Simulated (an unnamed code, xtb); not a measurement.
Final energies of GaCl3 (drawn as [Cl][Ga]([Cl])[Cl]), multiplicity 1 in kcal/mol relative to the start "every atom displaced at random, sigma 0.10 A", each level at its own relaxed geometry (xtb for GFN2-xTB, else the unnamed code in def2-TZVP; correlated levels with the program's default frozen cores; the unnamed code runs restricted). A star marks a level that ends at another structure (bonds, symmetry or shape) than MP2. These are local relaxations, not a global search.

MP2 started from a stationary point reached with PBE0-D3(BJ)/def2-TZVP, and so inherits that basin.

The structure taken as zero, at frozen-core MP2/def2-TZVP:

```xyz
4

Ga     0.0000     0.0000     0.0000
Cl    -1.7413    -1.1709    -0.2212
Cl     0.0528     1.9667    -0.7624
Cl     1.6885    -0.7958     0.9836
```
Charge 0, spin multiplicity 1.

Some of these ends are very flat (a mode under 20 cm⁻¹), so their symmetry is not resolved and earns no star.

| start | ends at MP2 as | GFN2-xTB | PBE0-D3(BJ) | MP2 |
|---|---|---|---|---|
| positions of Ga1 and Cl3 exchanged | complex of ClGa + Cl2 (closest contact Cl···Cl 3.2 Å), ClCl.[Cl][Ga] (Cs) | 57.5* | 87.4 | … |
| every atom displaced at random, sigma 0.10 A | same bonds (D3h) | 0.0 | 0.0 | 0.0 |

Task: Estimate the withheld MP2 energies.

Result: 
- positions of Ga1 and Cl3 exchanged, MP2: 98.8

* positions of Ga1 and Cl3 exchanged, GFN2-xTB: lost Ga–Cl; formed Cl–Cl (bonds: 1 Cl–Cl, 2 Cl–Ga) (symmetry unresolved).

positions of Ga1 and Cl3 exchanged at MP2: Distances between the pieces and their soft modes are only loosely converged.
